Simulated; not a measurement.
The numbers below are computed, except where a source is named.
Ra5+, 83 electrons, occupied as [Hg] 6p3.

Level of theory: Dirac Kohn-Sham, BLYP, spin-unpolarised, spherical densities, finite nucleus; open shells fill j = l - 1/2 first; Fermi nuclear charge, rms radius 5.7211 fm (a radial shooting solver on a logarithmic mesh with Libxc functionals).

Energy parts (hartree):
| part | energy |
|---|---|
| total | -25034.6801 |
| kinetic | 29957.4802 |
| electron-nucleus | -63844.0626 |
| Hartree | 9293.0665 |
| exchange-correlation | -441.1642 |

Orbitals (lengths in bohr, moments of r in powers of bohr; r(max) is where P^2 peaks):
orbital  occ.  eigenvalue (hartree)      <r>   <1/r>       <r^4>    r(max)
1s1/2       2             -3820.459  0.01457   113.4   2.477e-07  0.008784
2s1/2       2             -702.9819  0.06046   28.42  0.00003436   0.05190
2p1/2       2             -677.4800  0.04921   28.39  0.00001987   0.03743
2p3/2       4             -564.4468  0.05889   21.65  0.00003508   0.04585
3s1/2       2             -175.7319   0.1572   10.38    0.001227    0.1462
3p1/2       2             -164.0348   0.1480   10.30    0.001048    0.1356
3p3/2       4             -138.3067   0.1655   8.524    0.001588    0.1525
3d3/2       4             -119.2761   0.1431   8.426    0.001018    0.1177
3d5/2       6             -113.9395   0.1484   8.052    0.001150    0.1222
4s1/2       2             -44.48510   0.3438   4.439     0.02563    0.3265
4p1/2       2             -39.26812   0.3429   4.332     0.02641    0.3229
4p3/2       4             -32.71653   0.3786   3.719     0.03882    0.3561
4d3/2       4             -24.26564   0.3778   3.534     0.04215    0.3449
4d5/2       6             -23.04839   0.3888   3.402     0.04703    0.3547
4f5/2       6             -11.98516   0.3849   3.113     0.05606    0.3058
4f7/2       8             -11.68244   0.3905   3.063     0.05923    0.3101
5s1/2       2             -10.69255   0.7318   1.929      0.5062    0.6895
5p1/2       2              -8.74649   0.7670   1.816      0.6286    0.7136
5p3/2       4              -7.30257   0.8477   1.593      0.9377    0.7861
5d3/2       4              -4.46428   0.9723   1.360       1.763    0.8663
5d5/2       6              -4.25724    1.002   1.313       1.988    0.8913
5f5/2       0              -1.51342    1.618  0.7980       17.06     1.274
5f7/2       0              -1.49471    1.644  0.7843       18.05     1.297
6s1/2       2              -2.98478    1.605  0.8229       11.50     1.491
6p1/2       2              -2.42147    1.772  0.7383       17.36     1.628
6p3/2       1              -2.15876    1.948  0.6613       25.15     1.797
7s1/2       0              -1.31423    3.160  0.4122       163.5     3.089

The highest occupied level is 6p3/2 at -58.743 eV. Summed over all electrons, <r^2> = 39.74 bohr^2, which gives a Langevin (diamagnetic) susceptibility term of -31.5 x 10^-6 cm^3/mol. For comparison, the ionisation energy in NIST's Atomic Spectra Database is 64 eV (theoretical). In exact Kohn-Sham theory the highest level is minus the ionisation energy, but local and semilocal functionals leave it too shallow, through self-interaction and a potential that decays too fast; potentials with the right tail come closer. The electron density at the nucleus is 4.436e+06 e/bohr^3. The density falls to 0.001 e/bohr^3 at r = 3.35 bohr.

Beside tabulated values, note that spin-unpolarised runs miss the spin-polarisation part of the exchange energy of open shells.

Cost: the calculation behind this took 0.15 s of wall time on one thread (processor not recorded).
